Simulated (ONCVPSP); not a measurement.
# LDA (Perdew-Zunger) ONCV dataset for Po, scalar-relativistic all-electron reference.

ONCVPSP 4.0.1 was run on this input:

```
# ATOM AND REFERENCE CONFIGURATION
# atsym  z   nc   nv     iexc    psfile
  Po 84.00   13    2        3      upf
#
#   n    l    f
    1    0    2.00
    2    0    2.00
    2    1    6.00
    3    0    2.00
    3    1    6.00
    3    2   10.00
    4    0    2.00
    4    1    6.00
    4    2   10.00
    4    3   14.00
    5    0    2.00
    5    1    6.00
    5    2   10.00
    6    0    1.00
    6    1    5.00
#
# PSEUDOPOTENTIAL AND OPTIMIZATION
# lmax
    1
#
#   l,   rc,      ep,       ncon, nbas, qcut
    0    1.50    0.00    4    8    4.10
    1    2.40    0.00    4    7    4.00
#
# LOCAL POTENTIAL
# lloc, lpopt,  rc(5),   dvloc0
    4    5    1.00    2.00
#
# VANDERBILT-KLEINMAN-BYLANDER PROJECTORs
# l, nproj, debl
    0    1    1.00
    1    2    0.90
#
# MODEL CORE CHARGE
# icmod, fcfact, rcfact
    3    1.50    1.35
#
# LOG DERIVATIVE ANALYSIS
# epsh1, epsh2, depsh
   -2.00    5.00    0.02
#
# OUTPUT GRID
# rlmax, drl
    6.00    0.01
#
# TEST CONFIGURATIONS
# ncnf
    4
# nvcnf
#   n    l    f
    2
    6    0    2.00
    6    1    4.00
#
    2
    6    0    2.00
    6    1    3.00
#
    2
    6    0    2.00
    6    1    2.00
#
    2
    6    0    1.00
    6    1    4.00
#
```

Command:

```bash
oncvpsp.x < Po.dat > Po.out
```

The program printed (shortened: citation, most of the input echo, consistency checks and plot data are left out):

```
ONCVPSP  (Optimized Norm-Conservinng Vanderbilt PSeudopotential)
scalar-relativistic version 4.0.1

#   n    l    f        energy (Ha)
    1    0    2.00    -3.4257722E+03
    2    0    2.00    -6.1838625E+02
    2    1    6.00    -5.2755220E+02
    3    0    2.00    -1.5011800E+02
    3    1    6.00    -1.2427028E+02
    3    2   10.00    -9.8710571E+01
    4    0    2.00    -3.4932554E+01
    4    1    6.00    -2.6465933E+01
    4    2   10.00    -1.6922866E+01
    4    3   14.00    -6.4391370E+00
    5    0    2.00    -6.3879350E+00
    5    1    6.00    -3.9670274E+00
    5    2   10.00    -1.2824343E+00
    6    0    1.00    -6.6830538E-01
    6    1    5.00    -2.3679073E-01

Reference configufation results
  iterations    22
  all-electron total energy (Ha)   -2.21805883D+04

Begin loop to  construct optimized pseudo wave functions
and semi-local pseudopoentials for all angular momenta

Calculating optimized projector #   1

 for l=   0

    Fraction of norm inside rc  0.205020
    Optimizing pswf for qcut=   4.11 a_B^-1,  ecut=   8.45 Ha

optimize: ERROR ps0norm > uunorm, code will stop
```

The run stopped because the continuity conditions at rc already need more norm inside rc than the all-electron wave has, so norm conservation cannot be met.

The run took about 0.19 s on one core of a shared server CPU.
